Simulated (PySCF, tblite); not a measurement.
Isomers of C10H11P, one GFN2-xTB conformer each. Single-point energies are computed at PBE0/pcSseg-1 (PySCF, gas phase, no added dispersion term), electronic only.

Problem. Rank them by PBE0/pcSseg-1 energy, lowest first (kcal/mol).
A. `[CH3:1][CH2:2][P:3]1[CH:4]=[C:5]1[c:6]1[cH:7][cH:8][cH:9][cH:10][cH:11]1` with C1–C2–P3–C4 128°, C4–C5–C6–C7 -177°
B. `Cc1[pH]c2ccccc2c1C`
C. `[CH2:1]=[CH:2]/[P:3]=[C:4](/[CH3:5])[c:6]1[cH:7][cH:8][cH:9][cH:10][cH:11]1` with C1–C2–P3–C4 -162°, P3–C4–C6–C7 -136°
D. `[CH2:1]=[CH:2]/[CH:3]=[P:4]\[c:5]1[cH:6][cH:7][cH:8][cH:9][c:10]1[CH3:11]` with C1–C2–C3–P4 180°, C3–P4–C5–C6 -83°
E. `[CH:1]1=[C:2]([c:3]2[cH:4][cH:5][cH:6][cH:7][cH:8]2)[PH:9][CH2:10][CH2:11]1` with C1–C2–C3–C4 162°, C1–C2–P9–C10 13°, C2–P9–C10–C11 -23°, P9–C10–C11–C1 27°, C2–C1–C11–C10 -19°
F. `[CH:1]1=[C:2]([c:3]2[cH:4][cH:5][cH:6][cH:7][cH:8]2)[CH2:9][PH:10][CH2:11]1` with C1–C2–C3–C4 -153°, C1–C2–C9–P10 -18°, C2–C9–P10–C11 23°, C9–P10–C11–C1 -22°, C2–C1–C11–P10 17°
G. `[CH2:1]=[P@:2]1([CH3:3])[CH:4]=[C:5]1[c:6]1[cH:7][cH:8][cH:9][cH:10][cH:11]1` with C4–C5–C6–C7 -165°
H. `[CH:1]#[C:2][P:3]([CH3:4])[CH2:5][c:6]1[cH:7][cH:8][cH:9][cH:10][cH:11]1` with C2–P3–C5–C6 167°, P3–C5–C6–C7 68°
I. `C=[P@@]1(C)C=Cc2ccccc21`
J. `[CH3:1][C:2]1=[C:3]([c:4]2[cH:5][cH:6][cH:7][cH:8][cH:9]2)[P:10]1[CH3:11]` with C2–C3–C4–C5 6°

Solution. B (0.0), F (7.7), E (9.4), D (29.3), C (31.4), J (31.8), A (39.1), I (39.8), H (42.5), G (77.8).

As drawn, the highest has a three-membered ring, which the lowest lacks. Neighbours under 2.5 kcal/mol apart (C1=C(c2ccccc2)CPC1 and C1=C(c2ccccc2)PCC1; C=C/C=P\c1ccccc1C and C=C/P=C(/C)c1ccccc1; C=C/P=C(/C)c1ccccc1 and CC1=C(c2ccccc2)P1C; CCP1C=C1c1ccccc1 and C=[P@@]1(C)C=Cc2ccccc21) can change places with a better method, another conformer or zero-point energy. GFN2-xTB itself gives, in the same order: 0.0, 9.4, 9.7, 36.2, 40.5, 40.6, 48.1, 43.5, 48.1, 92.5. Both levels put the same isomer lowest; measured from each level's own lowest isomer, the values differ by up to 14.7 kcal/mol (C=[P@]1(C)C=C1c1ccccc1: 92.5 against 77.8).

Problem. Which frontier levels, dipoles and rotational constants go with these structures?

Solution. 
```
                 SMILES  HOMO (eV, PBE0/pcSseg-1)  LUMO (eV)  dipole (D)       A, B, C (MHz)
     Cc1[pH]c2ccccc2c1C                     -6.23      -0.90        1.36  1750, 833.9, 571.4
     C1=C(c2ccccc2)CPC1                     -6.40      -0.90        1.15  2877, 507.5, 448.7
     C1=C(c2ccccc2)PCC1                     -6.36      -1.04        1.52  2533, 582.5, 484.6
      C=C/C=P\c1ccccc1C                     -6.60      -2.03        1.63  1412, 694.4, 625.4
    C=C/P=C(/C)c1ccccc1                     -6.28      -1.87        1.67  1504, 717.9, 529.2
     CC1=C(c2ccccc2)P1C                     -6.07      -1.20        1.90  1848, 586.4, 481.7
       CCP1C=C1c1ccccc1                     -6.18      -1.42        1.87  1974, 567.6, 480.5
C=[P@@]1(C)C=Cc2ccccc21                     -5.33      -1.69        2.96  1800, 828.7, 665.6
       C#CP(C)Cc1ccccc1                     -6.75      -0.49        1.18  2619, 495.0, 477.0
 C=[P@]1(C)C=C1c1ccccc1                     -5.27      -1.53        2.59  2297, 532.6, 484.4
```

Problem. What happens when harmonic zero-point energies from GFN2-xTB frequencies are added?

Solution. 
```
                 SMILES  ZPE (kcal/mol)  electronic (kcal/mol)  with ZPE (kcal/mol)
     Cc1[pH]c2ccccc2c1C           108.8                    0.0                  0.0
     C1=C(c2ccccc2)CPC1           109.1                    7.7                  8.0
     C1=C(c2ccccc2)PCC1           109.2                    9.4                  9.8
      C=C/C=P\c1ccccc1C           108.7                   29.3                 29.2
    C=C/P=C(/C)c1ccccc1           108.8                   31.4                 31.4
     CC1=C(c2ccccc2)P1C           108.3                   31.8                 31.3
       CCP1C=C1c1ccccc1           108.8                   39.1                 39.1
C=[P@@]1(C)C=Cc2ccccc21           107.0                   39.8                 38.0
       C#CP(C)Cc1ccccc1           107.5                   42.5                 41.2
 C=[P@]1(C)C=C1c1ccccc1           105.7                   77.8                 74.8
```

The zero-point energies span 3.5 kcal/mol. The lowest isomer stays, but the order above it changes.

Problem. As an exercise, what shares would exp(−E/RT) give at 1000 K from these electronic energies alone (no entropy, no degeneracies)?

Solution. RT = 1.987 kcal/mol: Cc1[pH]c2ccccc2c1C 97.1 %, C1=C(c2ccccc2)CPC1 2.0 %, C1=C(c2ccccc2)PCC1 0.9 %, C=C/C=P\c1ccccc1C under 0.1 %, C=C/P=C(/C)c1ccccc1 under 0.1 %, CC1=C(c2ccccc2)P1C under 0.1 %, CCP1C=C1c1ccccc1 under 0.1 %, C=[P@@]1(C)C=Cc2ccccc21 under 0.1 %, C#CP(C)Cc1ccccc1 under 0.1 %, C=[P@]1(C)C=C1c1ccccc1 under 0.1 %.

Wall-clock times with 22 atoms in the input, where recorded: PBE0/pcSseg-1 NMR shielding in PySCF (10 runs), 40 s to 3.2 min each. They ran on one thread of various Arm Neoverse and Intel Xeon processors (where recorded). The times give a sense of scale. Some hosts were shared with other jobs, which can slow a run.
